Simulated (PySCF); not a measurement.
**NMR parameters of GeH2(NHtBu)2**

GeH2(NHtBu)2, C8H22GeN2, point group C2.

Bonds: Ge1-N4, Ge1-N19, N4-C5, C5-C6, C5-C7, C5-C8, N19-C20, C20-C21, C20-C22, C20-C23. Ge1 carries H2, H3; N4 carries H9; C6 carries H10, H11, H12; C7 carries H13, H14, H15; C8 carries H16, H17, H18; N19 carries H24; C21 carries H25, H26, H27; C22 carries H28, H29, H30; C23 carries H31, H32, H33.

GIAO calculations in PySCF 2.14 on the PBE0-D3(BJ)/def2-SVP structure: isolated species, non-relativistic, equivalent atoms averaged; basis pcSseg-1 (pcSseg-2 on Ge).

(1) Give the isotropic shieldings (ppm) with B3LYP, PBE, PBE0.

(2) And the chemical shifts, against references computed in the same way?

(3) Which part of the shielding of Ge1 depends on the functional?

## Answers

(1) 
| atoms | environment | B3LYP | PBE | PBE0 |
| --- | --- | --- | --- | --- |
| Ge1 | germanium bonded to 2 N, 2 H | 1372 | 1347 | 1407 |
| N4/N19 | nitrogen bonded to C, Ge, H | 190.9 | 188.0 | 198.9 |
| C5/C20 | carbon bonded to 3 C, N | 127.6 | 127.1 | 134.7 |
| C6/C7/C8/C21/C22/C23 | carbon bonded to C, 3 H | 143.9 | 144.7 | 149.7 |
| H2/H3 | hydrogen on a germanium bonded to 2 N | 25.91 | 25.35 | 25.79 |
| H10/H11/H12/H13/H14/H15/H16/H17/H18/H25/H26/H27/H28/H29/H30/H31/H32/H33 | hydrogen on a carbon bonded to C | 30.21 | 29.98 | 30.10 |
| H9/H24 | hydrogen on a nitrogen bonded to C, Ge | 31.64 | 31.32 | 31.54 |
| HOMO–LUMO gap (eV) | – | 6.71 | 4.97 | 7.18 |

(2) 
| atoms | nucleus, reference | B3LYP | PBE | PBE0 |
| --- | --- | --- | --- | --- |
| N4/N19 | 15N, NH3 | 72.6 | 77.0 | 66.7 |
| C5/C20 | 13C, TMS | 51.7 | 52.9 | 49.7 |
| C6/C7/C8/C21/C22/C23 | 13C, TMS | 35.3 | 35.3 | 34.7 |
| H2/H3 | 1H, TMS | 5.47 | 5.85 | 5.47 |
| H10/H11/H12/H13/H14/H15/H16/H17/H18/H25/H26/H27/H28/H29/H30/H31/H32/H33 | 1H, TMS | 1.17 | 1.22 | 1.16 |
| H9/H24 | 1H, TMS | -0.26 | -0.12 | -0.27 |

(3) Diamagnetic: B3LYP 2765, PBE 2765, PBE0 2765 ppm; paramagnetic: B3LYP -1392, PBE -1418, PBE0 -1358 ppm. The diamagnetic part, set mainly by inner electrons, hardly moves; the paramagnetic part goes with low-lying magnetically allowed excitations and carries the spread.

Relativistic effects, spin–orbit coupling among them, are left out; they matter for Ge and for the light atoms bonded to it. Experimental scales use liquid or dissolved standards, which lie at an offset from isolated NH3 (liquid NH3: subtract about 20 ppm).

Wall times with 33 atoms in the input: B3LYP/pcSseg-1 Ge:pcSseg-2 NMR shielding, 65 s; PBE/pcSseg-1 Ge:pcSseg-2 NMR shielding, 84 s; PBE0/pcSseg-1 Ge:pcSseg-2 NMR shielding, 92 s. They ran on 2 threads of AMD EPYC 7B13. Each time covers all that its run computed. The hosts were shared with other jobs.
